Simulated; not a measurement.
Input:

Input:
```yaml
crystal:
  periodic: [false, false, false]
  atoms:
    - {symbol: Si, position_ang: [-0.00185614, -0.01051912, 1.30157599]}
    - {symbol: Br, position_ang: [1.05563279, -1.54255219, -0.27129398]}
    - {symbol: Br, position_ang: [-1.05489034, 1.54675983, -0.24933642]}
basis:
  gaussian:
    orbitals: def2-TZVPD
hamiltonian:
  xc: {name: SVWN5}
total_charge: -1
magnetization: {spin_polarized: true, initial_magnetization: 1}
output: {forces: true}
```

Q: What final total energy does it print?

A: -5429.69913 Eh (SVWN5/def2-TZVPD). The basis has 157 functions.
